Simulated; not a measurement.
A set of 12 reactions (ligand exchange), with CCSD(T)/CBS values in kJ/mol:

```
                                                                                         reaction      ΔE
                                 `C[CH2][InH][O][SiH3]` + `NBO` → `OBN[SiH3]` + `C[CH2][InH][OH]`    67.5
                                                       `N[SiH](S)I` + CH₃NH₂ → `CN[SiH](N)S` + HI    26.8
                                                    `C[Si](F)(S)Br` + HCl → `C[Si](F)(S)Cl` + HBr    -3.5
                   `[OH][Mo]([OH])([OH])([OH])=[S]` + H–F → `[OH][Mo]([OH])([OH])([F])=[S]` + H₂O   -61.7
`B[CH2][Al]([CH3])[SiH3]` + `[OH][Al]([OH])[Cl]` → `[OH][Al]([Cl])[O][SiH3]` + `B[CH2][AlH][CH3]`   -99.4
                     `CCC([SiH3])Cl` + `C[O][Sc]([OH])[Cl]` → `C[O][Sc]([Cl])[O][SiH3]` + `CCCCl`  -123.7
                              `O[SiH2]C#C[SiH2]F` + `O[SiH2]S` → `O[SiH2]S[SiH2]F` + `C#C[SiH2]O`   -33.6
                                          `[F][GaH][B](S)[SeH]` + HCl → `[F][GaH][B](S)Cl` + H₂Se    -4.8
                                  `CC[Si](O)(F)F` + `O[SiH](O)O` → `O[SiH](O)O[Si](O)(F)F` + `CC`  -133.1
                               `[OH][Ge]([F])([F])[Cl]` + CH₃OH → `C[O][Ge]([OH])([F])[Cl]` + H–F    10.7
                                  `C=C(O)S[SiH3]` + `C[SiH](O)O` → `C[SiH](O)O[SiH3]` + `C=C(O)S`   -45.8
                          `C=C(O)S[SiH3]` + `O[SiH2]N[SiH3]` → `[SiH3]N[SiH2]O[SiH3]` + `C=C(O)S`   -47.5
```

Isolated molecules relaxed with PBE0-D4/def2-TZVP; ΔE leaves out vibrations. CBS: MP2 limit from def2 TZ/QZ plus the TZ coupled-cluster correction, frozen cores. This one scheme is used for every species. Functionals use def2-TZVPP. B3LYP here is the variant with VWN-RPA as its local correlation; programs differ in this. Elements past krypton have def2 core potentials. For Br, Ga, Ge, I, In, Mo, Sc, Se outer-core shells are correlated without core-valence functions, which leaves a few kJ/mol of doubt a bond. Scalar relativity is left out up to krypton. One conformer a species, not always the lowest.

Task: Give the mean, mean absolute and largest difference (level minus CCSD(T)/CBS, kJ/mol) for: PBE-D4, PBE0-D4, B3LYP-D4, ωB97X-V, B2PLYP, PBE, r2SCAN, PBE0, HF/def2-TZVPP, MP2/def2-TZVPP, CCSD/def2-TZVPP, CCSD(T)/def2-TZVPP, MP2/def2-QZVPP, CCSD/CBS(def2). (Best estimate.)

Result: Computed: 
| level | mean | mean absolute | largest |
| --- | --- | --- | --- |
| PBE-D4 | 5.9 | 11.0 | 28.7 |
| PBE0-D4 | 3.0 | 7.7 | -20.1 |
| B3LYP-D4 | -3.0 | 4.9 | -22.5 |
| ωB97X-V | -2.4 | 5.1 | -26.7 |
| B2PLYP | -2.1 | 5.0 | 10.3 |
| PBE | 5.7 | 11.9 | 27.9 |
| r2SCAN | -0.8 | 5.3 | -27.3 |
| PBE0 | 2.8 | 8.4 | -22.4 |
| HF/def2-TZVPP | -13.0 | 19.8 | -42.6 |
| MP2/def2-TZVPP | 2.4 | 4.0 | 29.8 |
| CCSD/def2-TZVPP | -2.9 | 5.0 | -10.6 |
| CCSD(T)/def2-TZVPP | -0.8 | 2.3 | -9.4 |
| MP2/def2-QZVPP | 2.5 | 4.4 | 28.4 |
| CCSD/CBS(def2) | -2.2 | 3.1 | -8.6 |

The largest T1 diagnostic in the set is 0.025, for `[OH][Mo]([OH])([OH])([F])=[S]` (customary mark 0.02).

CCSD(T)/CBS is a level of theory with its own doubt, and the functionals carry their triple-zeta basis error, so these figures describe this set and don't rank the functionals.

Wall-clock times of runs on species here (2 to 15 atoms): PBE-D4/def2-TZVPP single point (44 runs), 0.2 to 19 s each on 2 to 4 threads, plus one NVIDIA H100 GPU for 4 of the runs; B3LYP-D4/def2-TZVPP single point (44 runs), 0.25 to 13 s each on 2 to 4 threads, plus one NVIDIA H100 GPU for 4 of the runs; CCSD(T)/def2-QZVPP single point (10 runs), 0.75 s to 4.8 min each on 2 threads, plus one NVIDIA H100 GPU for 2 of the runs; MP2/def2-QZVPP single point (34 runs), 4.9 to 46 s each on 2 to 4 threads, plus one NVIDIA H100 GPU for 5 of the runs; PBE0-D4/def2-TZVP relaxation (44 runs), 0.65 s to 5.1 min each on 2 to 4 threads, plus one NVIDIA H100 GPU for 5 of the runs; PBE0-D4/def2-TZVP vibrational analysis (39 runs), 0.8 s to 4 min each on 2 to 4 threads, plus one NVIDIA H100 GPU for 2 of the runs. They ran on various AMD EPYC, Arm Neoverse and Intel Xeon processors (where recorded). Some hosts and some GPUs were shared with other jobs. The program was a development build.
